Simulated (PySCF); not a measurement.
N2 (SMILES N#N), singlet, at the geometry optimised at the base level. Base run: HF/def2-SVP, frequencies in PySCF.

The PySCF input:
```python
from pyscf import gto, scf
from pyscf.hessian import thermo

mol = gto.Mole()
mol.atom = '''
    N    -0.00000000   -0.00000000   -0.53675650
    N     0.00000000    0.00000000    0.53675650
'''
mol.basis = 'def2-svp'
mol.verbose = 3
mol.build()

mf = scf.RHF(mol)
mf.kernel()
hess = mf.Hessian().kernel()
freq = thermo.harmonic_analysis(mf.mol, hess)
print('frequencies / cm-1', freq['freq_wavenumber'].round(1))
th = thermo.thermo(mf, freq['freq_au'], 298.15, 101325)
thermo.dump_thermo(mf.mol, th)
```

The base run was repeated with changes; each row names its change, and settings that it needs were set with it.

```csv
change,"lowest frequency (cm⁻¹, imaginary negative)",highest frequency (cm⁻¹),ZPE (kcal/mol),G - E (kcal/mol),S (cal/mol/K),symmetry number
base,2792,2792,3.99,-7.55,45.7,2
"geometry = the start, not optimised at this level",2568,2568,3.67,-7.90,45.8,2
temperature (K) = 1000,2792,2792,3.99,-43.18,54.3,2
"geometry = optimised, then atoms displaced by about 0.05 Å per coordinate, leaving the bond slightly shorter",3049,3049,4.36,-7.15,45.6,2
pressure (Pa) = 1000,2792,2792,3.99,-10.29,54.8,2
temperature (K) = 600,2792,2792,3.99,-22.16,50.6,2
"basis, same geometry = cc-pVDZ",2793,2793,3.99,-7.55,45.7,2
"basis, same geometry = def2-TZVP",(withheld),(withheld),(withheld),(withheld),45.7,2
"basis, same geometry = STO-3G",(withheld),(withheld),(withheld),(withheld),45.7,2
```

Question: Complete the blanks.

Answer: 
- basis, same geometry = def2-TZVP, lowest frequency (cm⁻¹, imaginary negative): 2667
- basis, same geometry = def2-TZVP, highest frequency (cm⁻¹): 2667
- basis, same geometry = def2-TZVP, ZPE (kcal/mol): 3.81
- basis, same geometry = def2-TZVP, G - E (kcal/mol): -7.73
- basis, same geometry = STO-3G, lowest frequency (cm⁻¹, imaginary negative): 3217
- basis, same geometry = STO-3G, highest frequency (cm⁻¹): 3217
- basis, same geometry = STO-3G, ZPE (kcal/mol): 4.60
- basis, same geometry = STO-3G, G - E (kcal/mol): -6.94

Harmonic values, unscaled, for an ideal gas; the base geometry was optimised at the base level, and rows that don't name a geometry use it.
